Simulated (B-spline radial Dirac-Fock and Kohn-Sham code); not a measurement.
# Binding energies of Ac¹⁰⁺

System: the Ac¹⁰⁺ ion in the configuration 1s2 2s2 2p6 3s2 3p6 3d10 4s2 4p6 4d10 4f14 5s2 5p6 5d10 6s1; nuclear rms radius 5.6697 fm (A = 227).

Input of the calculation (task.json; shells as n, l, electrons):

```json
{"items": [{
  "Z": 89,
  "q": 10,
  "cfg": [[1, 0, 2], [2, 0, 2], [2, 1, 6], [3, 0, 2], [3, 1, 6], [3, 2, 10], [4, 0, 2], [4, 1, 6], [4, 2, 10], [4, 3, 14], [5, 0, 2], [5, 1, 6], [5, 2, 10], [6, 0, 1]],
  "A": 227,
  "rrms": 5.6697,
  "do": ["binding"]
}]}
```

Command: `python xray_run.py task.json out`

Calculated with a radial B-spline solver, using Dirac-Fock ΔSCF + Breit + QED. Correlation energy is missing from these numbers. Energies are counted from the vacuum level. Subshells whose hole state is unreliable or did not converge are left out.

All terms are in eV, carry their sign (relaxation lowers the binding energy) and add up to the binding energy; ⟨r⟩ is the mean radius of the orbital in the initial state.

```
subshell  −ε (Koopmans)  relaxation    Breit      QED  binding energy  ⟨r⟩ (bohr)
      1s       107650.7      -96.80  -427.52  -227.61        106898.8       0.014
      2s        20142.6      -56.16   -52.08   -36.85         19997.5       0.059
   2p1/2        19377.7      -61.68   -86.18    -2.30         19227.5       0.048
   2p3/2        16123.6      -56.24   -47.23    -4.62         16015.5       0.058
      3s         5201.8      -29.70   -10.12    -8.67          5153.3       0.154
   3p1/2         4855.9      -31.14   -17.17    -0.79          4806.8       0.146
   3p3/2         4104.6      -28.16    -8.73    -1.22          4066.5       0.163
   3d3/2         3554.5      -31.70    -7.52     0.62          3515.9       0.141
   3d5/2         3400.8      -30.70    -4.92     0.23          3365.4       0.146
      4s         1434.5      -11.30    -2.26    -2.27          1418.7       0.337
   4p1/2         1279.3      -11.29    -3.93    -0.16          1263.9       0.337
   4p3/2         1084.3       -9.75    -1.71    -0.27          1072.5       0.371
   4d3/2          834.5       -9.92    -1.20     0.18           823.6       0.370
   4d5/2          798.1       -9.45    -0.59     0.09           788.1       0.380
   4f5/2          469.2      -10.06     0.05     0.16           459.4       0.375
   4f7/2          460.2       -9.81     0.32     0.12           450.8       0.380
   5p1/2          360.1       -2.18    -0.81    -0.02           357.1       0.750
   5p3/2          315.9       -1.71    -0.30    -0.05           313.9       0.822
   5d3/2          222.7       -1.37    -0.14     0.05           221.2       0.918
   5d5/2          216.0       -1.24    -0.03     0.03           214.7       0.944
      6s          160.6       -0.25    -0.13    -0.14           160.1       1.457
```

For the deepest level, K (1s), the Breit terms make up -0.400 % of the binding energy, QED -0.213 % and orbital relaxation -0.091 %.

Spin-orbit splittings: 2p 3212.0 eV, 3p 740.2 eV, 3d 150.5 eV, 4p 191.4 eV, 4d 35.47 eV, 4f 8.60 eV, 5p 43.23 eV, 5d 6.46 eV.

Going to the tabulated ground configuration of the next ion removes an electron from P1 (6s), computed at 160.1 eV. NIST lists 161.1 ± 2.4 eV as the ionisation energy of this species (theoretical), +0.99 eV from the computed value, within the stated uncertainty.
